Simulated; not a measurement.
Input:

Input:
```yaml
crystal:
  periodic: [false, false, false]
  atoms:
    - {symbol: Sn, position_ang: [0.00544415, -0.03263132, 0.79195848]}
    - {symbol: H, position_ang: [-1.63392948, -0.27796750, -0.23277918]}
    - {symbol: H, position_ang: [1.02219267, -1.26651665, -0.32132235]}
    - {symbol: H, position_ang: [0.55213014, 1.53102283, -0.23431011]}
basis:
  gaussian:
    orbitals: def2-TZVP
hamiltonian:
  xc: b3lyp
  dispersion: d3bj
total_charge: -1
relax: {f_tol: 0.002, max_steps: 150}
```

Task: What final total energy does it print?

Result: -216.19336 Eh (B3LYP-D3(BJ)/def2-TZVP). The basis has 68 functions.
